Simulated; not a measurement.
Neutral actinium, 89 electrons, occupied as [Rn] 6d2 7s1 (not the ground configuration). Calculated with a radial shooting solver on a logarithmic mesh with Libxc functionals: scalar-relativistic Kohn-Sham, LDA (Slater exchange, Perdew-Wang correlation), spin-polarised, spherical densities, finite nucleus; open shells are filled with parallel spins first (spin-orbit coupling, left out, can overturn this in heavy ions); Fermi nuclear charge, rms radius 5.6697 fm.

Radial electron density D(r) = 4 pi r^2 rho(r):

r (bohr)  D(r) (e/bohr)  spin D(r)
0.003332          76.00    0.00120
0.00391           87.34    0.00131
0.004625          99.14    0.00140
0.005428          109.5    0.00141
0.00637           118.2    0.00134
0.007475          124.3    0.00115
0.008842          127.1   0.000823
0.01038           126.2   0.000386
0.01218           122.3  -0.000122
0.01429           117.0  -0.000610
0.01677           112.8  -0.000931
0.01984           113.0  -0.000890
0.02328           119.9  -0.000306
0.02732           133.7   0.000915
0.03206           151.2    0.00275
0.03762           166.6    0.00506
0.0445            173.1    0.00784
0.05222           166.7     0.0109
0.06129           151.8     0.0145
0.07192           138.9     0.0188
0.0844            138.2     0.0225
0.09984           151.4     0.0228
0.1172            164.2     0.0168
0.1375            160.3    0.00629
0.1613            136.4  -0.000574
0.1893            108.9    0.00653
0.224             98.78     0.0288
0.2628            108.5     0.0466
0.3084            116.7     0.0415
0.362             105.4     0.0176
0.4248            78.19    0.00456
0.5025            51.75     0.0284
0.5897            39.47     0.0742
0.692             35.34      0.105
0.812             30.72     0.0998
0.9529            23.20     0.0689
1.127             15.52     0.0428
1.323             10.93     0.0583
1.552             8.496      0.143
1.822             6.688      0.309
2.155             4.739      0.544
2.529             3.073      0.754
2.968             1.905      0.872
3.483             1.223      0.857
4.087            0.8217      0.721
4.835            0.5230      0.503
5.673            0.3005      0.298
6.658            0.1443      0.144
7.813           0.05594     0.0559
9.169           0.01714     0.0171
10.85          0.003776    0.00378
12.73         0.0006821   0.000682

D(r) has 4 maxima, at r = 0.00913, 0.0445, 0.124, 0.308 bohr, and minima at 0.0182, 0.0785, 0.220 bohr, inside which lie 1.84, 10.89, 30.14 electrons.

Time and hardware: the calculation behind this took 0.24 s of wall time on one thread (processor not recorded).
